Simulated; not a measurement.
These are the eigenvalues of the occupied orbitals of an atom or ion with whole-number occupations (eV). Calculated with a radial shooting solver on a logarithmic mesh with Libxc functionals: Dirac Kohn-Sham, LDA (Slater exchange, Perdew-Wang correlation), spin-unpolarised, spherical densities, finite nucleus; Fermi nuclear charge, rms radius of each element as measured or else 0.836 A^(1/3) + 0.57 fm.

1s1/2: -177122.8
2s1/2: -38366.13
2p1/2: -37430.03
2p3/2: -28603.05
3s1/2: -12845.12
3p1/2: -12403.80
3p3/2: -10241.58
3d3/2: -9564.009
3d5/2: -9174.238
4s1/2: -5861.933
4p1/2: -5657.401
4p3/2: -4938.637
4d3/2: -4631.169
4d5/2: -4499.746
5s1/2: -3317.771

Which element is it, and in what charge state? The configuration may be excited. Open shells, if any, fill j = l - 1/2 first.

Answer. Z = 108, hassium, charge +64: Hs64+ in [Kr] 4d7 5s1. The list shows which subshells hold electrons but not how many an open one holds; the 1s level, -6509.1 hartree, gives Z - s = 114.1 by -(Z - s)^2/2, which with screening and relativity narrows Z to a few neighbours, and the depths of the outer levels then fix element, charge and occupations together.

The run behind this took 0.2 s of wall time on one thread (processor not recorded).
